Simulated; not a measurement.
Reactions of CH6B2 (`BCB`).

Program: an electronic-structure code. Geometries: PBE0-D4/def2-TZVP. ΔE: electronic, gas phase. CBS: MP2 limit from def2 TZ/QZ plus the TZ coupled-cluster correction, frozen cores. This one scheme is used for every species. Elements past krypton have def2 core potentials. For I outer-core shells are correlated without core-valence functions, which leaves a few kJ/mol of doubt a bond. One conformer a species, not always the lowest. Close contacts that the SMILES don't draw, and that count in the energies: I···B 2.50 Å in `BCI`.

Problem. Order these by ΔE at CCSD(T)/CBS, lowest first. (An estimate is asked.)
A. `BCB` + `OC(O)O` → `BOC(O)O` + `BC`
B. `BCB` + `N=CCl` → `B/N=C\Cl` + `BC`
C. `BCB` + `C[SiH](S)Cl` → `BS[SiH](C)Cl` + `BC`
D. `BCB` + `CBS` → `BSBC` + `BC`
E. `BCB` + HI → `BCI` + BH₃

Solution. A (-120.1 kJ/mol), B (-99.2 kJ/mol), C (-75.3 kJ/mol), D (-54.9 kJ/mol), E (+37.1 kJ/mol).

Largest T1 diagnostic: 0.014, for `B/N=C\Cl`.

Wall-clock times of runs on species here: PBE0-D4/def2-TZVP vibrational analysis (12 runs), 3.5 s to 2.1 min each. They ran on 2 to 4 threads of various Arm Neoverse and Intel Xeon processors (where recorded). Some shared hosts; development build.
